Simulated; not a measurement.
Start from `C=C(F)[SiH3]` and change one atom or group to get `C=C(F)BCl`.

PBE0-D4/def2-TZVP geometries, multiplicity 1. Each molecule was computed in one conformer, which needn't be the lowest.

```csv
property,`C=C(F)[SiH3]`
size of the dipole moment (ωB97M-V/def2-TZVPP) / D,1.33
LUMO energy (PBE/def2-TZVPP) / eV,-1.40
size of the dipole moment (B3LYP/def2-TZVPP) / D,1.33
LUMO energy (PBE0/def2-TZVPP) / eV,-0.42
HOMO–LUMO gap (B3LYP/def2-TZVPP) / eV,6.95
HOMO energy (PBE/def2-TZVPP) / eV,-6.60
```

Problem. Give the same properties after the change, and the shifts. (Estimate.)

Solution. The program gave:
```csv
property,`C=C(F)BCl`,shift
size of the dipole moment (ωB97M-V/def2-TZVPP) / D,2.03,0.70
LUMO energy (PBE/def2-TZVPP) / eV,-3.21,-1.81
size of the dipole moment (B3LYP/def2-TZVPP) / D,2.06,0.73
LUMO energy (PBE0/def2-TZVPP) / eV,-2.32,-1.90
HOMO–LUMO gap (B3LYP/def2-TZVPP) / eV,5.51,-1.44
HOMO energy (PBE/def2-TZVPP) / eV,-7.04,-0.44
```

With PBE0 the HOMO falls by 0.42 eV and the LUMO falls by 1.90 eV, so the gap narrows by about 1.48 eV. PBE moves the HOMO by -0.44 eV and ωB97M-V by -0.37 eV. The zero-point energy changes by -27.0 kJ/mol with -3 modes. Dipoles are sizes alone; their direction can turn.

B3LYP here is the variant with VWN-RPA as its local correlation; programs differ in this.

Positive LUMOs are unbound, so they and the gaps depend on the basis.

Wall times of runs on species here (8 to 9 atoms): PBE0-D4/def2-TZVPP single point (2 runs), 1.4 to 2.3 s each; B97M-V/def2-TZVPP single point (2 runs), 3.3 to 7.5 s each; PBE0-D4/def2-TZVP relaxation (2 runs), 10 to 22 s each; PBE0-D4/def2-TZVP vibrational analysis (2 runs), 55 to 94 s each. They ran on 2 threads of AMD EPYC 9R45 or Arm Neoverse V2. The hosts were shared, so the times are rough. The program was a development build.
